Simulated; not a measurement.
Nudged elastic band run: B₁₇N₁₆

input.yaml

```yaml
crystal:
  lattice:
    - [10.04, 0.0, 0.0]
    - [-5.02, 8.694895, 0.0]
    - [0.0, 0.0, 12.0]
  atoms:
    - { symbol: B, position: [0.00466282, -0.00173981, 0.08699313] }
    - { symbol: "N", position: [0.16960172, 0.0849164, 0.0857908] }
    - { symbol: B, position: [0.00709374, 0.25955235, 0.11652042], spin: 0.06 }
    - { symbol: "N", position: [0.17248048, 0.33707337, 0.09028654] }
    - { symbol: B, position: [0.00293222, 0.50197235, 0.08230007] }
    - { symbol: "N", position: [0.17006635, 0.5855183, 0.0824701] }
    - { symbol: B, position: [0.00349896, 0.75099582, 0.07631212] }
    - { symbol: "N", position: [0.17000135, 0.83524963, 0.07862947] }
    - { symbol: B, position: [0.25350062, 0.00153637, 0.08102407] }
    - { symbol: "N", position: [0.41981683, 0.0850279, 0.08015483] }
    - { symbol: B, position: [0.25365335, 0.25338867, 0.08473746] }
    - { symbol: "N", position: [0.41995371, 0.33504606, 0.07718748] }
    - { symbol: B, position: [0.25366055, 0.50198054, 0.0822918] }
    - { symbol: "N", position: [0.42013041, 0.58532298, 0.07551156] }
    - { symbol: B, position: [0.25300714, 0.75140404, 0.07951799] }
    - { symbol: "N", position: [0.4198586, 0.83524932, 0.07861972] }
    - { symbol: B, position: [0.50264343, 0.00153665, 0.08101585] }
    - { symbol: "N", position: [0.66991614, 0.08491013, 0.08577861] }
    - { symbol: B, position: [0.50326282, 0.2519083, 0.07790787] }
    - { symbol: "N", position: [0.66971044, 0.33504344, 0.07718658] }
    - { symbol: B, position: [0.50303878, 0.50170612, 0.0756688] }
    - { symbol: "N", position: [0.66982167, 0.58502623, 0.07501207] }
    - { symbol: B, position: [0.50211252, 0.75100107, 0.07629876] }
    - { symbol: "N", position: [0.66907834, 0.83425624, 0.07731683] }
    - { symbol: B, position: [0.74821139, -0.0017359, 0.08698828] }
    - { symbol: "N", position: [0.91747682, 0.08036462, 0.10395381] }
    - { symbol: B, position: [0.75435277, 0.2533842, 0.08473475] }
    - { symbol: "N", position: [0.91920784, 0.33706318, 0.09029101] }
    - { symbol: B, position: [0.75328226, 0.5017039, 0.07567473] }
    - { symbol: "N", position: [0.91980631, 0.58531841, 0.07552428] }
    - { symbol: B, position: [0.75276054, 0.7509092, 0.07676623] }
    - { symbol: "N", position: [0.91979178, 0.83425353, 0.07732915] }
    - { symbol: B, position: [-0.05642178, 0.13253958, 0.23337044], spin: 0.18 }
magnetization:
  spin_polarized: true
basis:
  ecutwfc: 420.0
kpoints:
  mp_grid: { grid: [1, 1, 1] }
hamiltonian:
  xc: pbe
scf:
  occupations: { method: gaussian, width: 0.05 }
  lower_state_search: "off"
neb:
  images: 3
  f_tol: 0.05
  initial_path: idpp
  max_iterations: 77
  final_atoms:
    - { symbol: B, position: [0.00276054, 0.0009092, 0.07676623] }
    - { symbol: "N", position: [0.16979178, 0.08425353, 0.07732915] }
    - { symbol: B, position: [-0.00178861, 0.2482641, 0.08698828] }
    - { symbol: "N", position: [0.16747682, 0.33036462, 0.10395381] }
    - { symbol: B, position: [0.00435277, 0.5033842, 0.08473475] }
    - { symbol: "N", position: [0.16920784, 0.58706318, 0.09029101] }
    - { symbol: B, position: [0.00328226, 0.7517039, 0.07567473] }
    - { symbol: "N", position: [0.16980631, 0.83531841, 0.07552428] }
    - { symbol: B, position: [0.25349896, 0.00099582, 0.07631212] }
    - { symbol: "N", position: [0.42000135, 0.08524963, 0.07862947] }
    - { symbol: B, position: [0.25466282, 0.24826019, 0.08699313] }
    - { symbol: "N", position: [0.41960172, 0.3349164, 0.0857908] }
    - { symbol: B, position: [0.25709374, 0.50955235, 0.11652042] }
    - { symbol: "N", position: [0.42248048, 0.58707337, 0.09028654] }
    - { symbol: B, position: [0.25293222, 0.75197235, 0.08230007] }
    - { symbol: "N", position: [0.42006635, 0.8355183, 0.0824701] }
    - { symbol: B, position: [0.50300714, 0.00140404, 0.07951799] }
    - { symbol: "N", position: [0.6698586, 0.08524932, 0.07861972] }
    - { symbol: B, position: [0.50350062, 0.25153637, 0.08102407] }
    - { symbol: "N", position: [0.66981683, 0.3350279, 0.08015483] }
    - { symbol: B, position: [0.50365335, 0.50338867, 0.08473746] }
    - { symbol: "N", position: [0.66995371, 0.58504606, 0.07718748] }
    - { symbol: B, position: [0.50366055, 0.75198054, 0.0822918] }
    - { symbol: "N", position: [0.67013041, 0.83532298, 0.07551156] }
    - { symbol: B, position: [0.75211252, 0.00100107, 0.07629876] }
    - { symbol: "N", position: [0.91907834, 0.08425624, 0.07731683] }
    - { symbol: B, position: [0.75264343, 0.25153665, 0.08101585] }
    - { symbol: "N", position: [0.91991614, 0.33491013, 0.08577861] }
    - { symbol: B, position: [0.75326282, 0.5019083, 0.07790787] }
    - { symbol: "N", position: [0.91971044, 0.58504344, 0.07718658] }
    - { symbol: B, position: [0.75303878, 0.75170612, 0.0756688] }
    - { symbol: "N", position: [0.91982167, 0.83502623, 0.07501207] }
    - { symbol: B, position: [0.19357822, 0.38253958, 0.23337044] }
  order_check: true
```

Command:

```bash
$ dft run input.yaml --threads 2 --pin off --max-ram 5120MiB --backend cpu --events-out ev --progress --plain --runs-dir out
```

Output, in part (warnings, iteration lines):

```
NEB end point (image 0): max|allowed force component| = 1.082e-2 eV/Å (the criterion of neb.relax_end_points is 1.000e-2)
NEB end point (image 4): max|allowed force component| = 1.083e-2 eV/Å (the criterion of neb.relax_end_points is 1.000e-2)
NEB iter   1: max|band force component| = 2.177e0 eV/Å  barrier→ = 0.7123 eV  barrier← = 0.7123 eV  Δτ_max = 0.1986 Å  (82 SCF iters)
NEB iter   2: max|band force component| = 9.822e-1 eV/Å  barrier→ = 0.3152 eV  barrier← = 0.3152 eV  Δτ_max = 0.1347 Å  (41 SCF iters)
NEB iter   3: max|band force component| = 4.527e-1 eV/Å  barrier→ = 0.2394 eV  barrier← = 0.2394 eV  CI = image 1  Δτ_max = 0.2000 Å  (40 SCF iters)
NEB iter   4: max|band force component| = 3.166e-1 eV/Å  barrier→ = 0.2707 eV  barrier← = 0.2707 eV  CI = image 1  Δτ_max = 0.2000 Å  (40 SCF iters)
NEB iter   5: max|band force component| = 3.195e-1 eV/Å  barrier→ = 0.2688 eV  barrier← = 0.2688 eV  CI = image 1  Δτ_max = 0.0450 Å  (38 SCF iters)
NEB iter   6: max|band force component| = 4.428e-1 eV/Å  barrier→ = 0.2667 eV  barrier← = 0.2667 eV  CI = image 1  Δτ_max = 0.0225 Å  (33 SCF iters)
NEB iter   7: max|band force component| = 1.498e-1 eV/Å  barrier→ = 0.2662 eV  barrier← = 0.2662 eV  CI = image 1  Δτ_max = 0.0296 Å  (34 SCF iters)
NEB iter   8: max|band force component| = 6.031e-2 eV/Å  barrier→ = 0.2658 eV  barrier← = 0.2658 eV  CI = image 1  Δτ_max = 0.0258 Å  (34 SCF iters)
NEB iter   9: max|band force component| = 3.468e-2 eV/Å  barrier→ = 0.2657 eV  barrier← = 0.2657 eV  CI = image 1  CI's point: of a kind that is not told: the force calls were inconclusive, a negative curvature could not be distinguished from the path's own, the only one lies far off the path, or fixed occupations may fill a level only in part  Δτ_max = 0.0000 Å  (424 SCF iters)
```

The run converged. The profile has 2 maxima (images 1, 3) with wells between them (image 2): this band takes more than one step, which may be the mechanism or a detour left from its start path. By the program's own check the climbing image is of a kind that is not told: the force calls were inconclusive, a negative curvature could not be distinguished from the path's own, the only one lies far off the path, or fixed occupations may fill a level only in part (lowest curvatures found: -0.89 and 0.54 eV/Å²). Limits of this set-up: coarse k mesh, slab without dipole correction.

Final band (atoms are numbered from 1 in the order of the input):

| image | path coordinate (Å) | energy (eV) | B3–B33 (Å) | N26–B33 (Å) | N4–B33 (Å) |
| --- | --- | --- | --- | --- | --- |
| 0 | 0.00 | 0.000 | 1.78 | 1.62 | 2.78 |
| 1 | 0.98 | 0.266 | 1.89 | 2.27 | 2.28 |
| 2 | 1.74 | 0.039 | 1.80 | 2.69 | 1.68 |
| 3 | 2.50 | 0.113 | 1.92 | 2.99 | 1.65 |
| 4 | 3.26 | 0.000 | 2.47 | 3.44 | 1.62 |

The run took 11 min on 2 threads of Intel(R) Xeon(R) Platinum 8488C (Sapphire Rapids), with other jobs on the host, peak memory 2.2 GiB.
